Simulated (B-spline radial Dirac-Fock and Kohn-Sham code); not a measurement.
**Mt¹⁰⁰⁺: scattering cross sections and density moments**

System: the Mt¹⁰⁰⁺ ion, configuration [He] 2s2 2p5 (predicted ground configuration).

Model: relativistic Hartree-Fock (Dirac-Fock) wave functions, averaged over the configuration. Program: a radial finite-basis atomic code.

* Sum of ⟨r⟩: 0.3084 bohr
* Sum of ⟨r²⟩: 0.01509 bohr²
* Sum of ⟨1/r⟩: 614.39 per bohr
* Langevin diamagnetic susceptibility: -0.0120 × 10⁻⁶ cm³/mol
* Lamb shielding (α²/3)Σ⟨1/r⟩: 10910 ppm

Coherent scattering is the Thomson cross section weighted by f₀², without anomalous dispersion; incoherent scattering is Klein-Nishina weighted by S. The Lamb formula is the non-relativistic shielding expression. Electron correlation is left out. A dash stands where the photon energy is too low for the impulse approximation behind that column.

```
hν (keV)  coherent (b)  incoherent (b)  incoherent per electron (b)
       1         53.88               –                            –
       2         53.87               –                            –
       5         53.78               –                            –
  8.0478         53.61               –                            –
 17.4793         52.59               –                            –
      30         50.22               –                            –
     500         3.239           2.040                        0.227
    1000        0.9858           1.701                        0.189
```

Incoherent scattering overtakes coherent scattering between 500 and 1000 keV.

Values without a named source are computed, but for edge energies of neutral atoms, which are taken from tables.
